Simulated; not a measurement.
```yaml
crystal:
  periodic: [false, false, false]
  atoms:
    - {symbol: W, position_ang: [-0.313635, 0.000922, -0.387971]}
    - {symbol: C, position_ang: [-1.194163, -0.715810, 1.663341]}
    - {symbol: C, position_ang: [-1.181936, 0.725960, 1.664676]}
    - {symbol: C, position_ang: [0.186433, 1.155079, 1.636648]}
    - {symbol: C, position_ang: [1.011463, -0.014137, 1.620156]}
    - {symbol: C, position_ang: [0.166335, -1.168548, 1.635307]}
    - {symbol: H, position_ang: [-2.084182, -1.354919, 1.709043]}
    - {symbol: H, position_ang: [-2.060850, 1.380092, 1.712061]}
    - {symbol: H, position_ang: [0.543407, 2.191826, 1.636783]}
    - {symbol: H, position_ang: [2.106667, -0.023740, 1.581009]}
    - {symbol: H, position_ang: [0.504810, -2.211502, 1.633562]}
    - {symbol: C, position_ang: [1.782410, 0.001280, -1.278377]}
    - {symbol: F, position_ang: [1.870562, 0.007419, -2.632674]}
    - {symbol: F, position_ang: [2.498599, -1.092846, -0.857804]}
    - {symbol: F, position_ang: [2.500977, 1.089807, -0.847537]}
    - {symbol: C, position_ang: [-0.264057, 1.630582, -1.556228]}
    - {symbol: O, position_ang: [-0.255235, 2.619016, -2.170446]}
    - {symbol: C, position_ang: [-2.118013, 0.004398, -1.259971]}
    - {symbol: O, position_ang: [-3.174584, 0.006371, -1.752426]}
    - {symbol: C, position_ang: [-0.266393, -1.623091, -1.564782]}
    - {symbol: O, position_ang: [-0.258594, -2.608141, -2.184391]}
basis:
  gaussian: {orbitals: def2-TZVP}
total_charge: 1
magnetization: {spin_polarized: true, initial_magnetization: 1}
hamiltonian: {xc: pbe0, dispersion: d4}
scf: {omitted_lower_state_checks: [starts]}
output: {orbitals: {seedname: orbitals}}
```

```sh
$ dft run in.yaml --threads 4 --pin off --events-out ev --progress --plain --max-ram 6963MiB
```

Task: Does this run fit into the memory that it is given?

Result: No. It has 535 basis functions, and the program plans for 10 GiB where 7 GiB are given.

The PBE0-D4/def2-TZVP single point behind this (21 atoms in its input) lasted 15 s of wall time on 4 threads of Arm Neoverse V1. The host was shared with other jobs. The program was a development build.
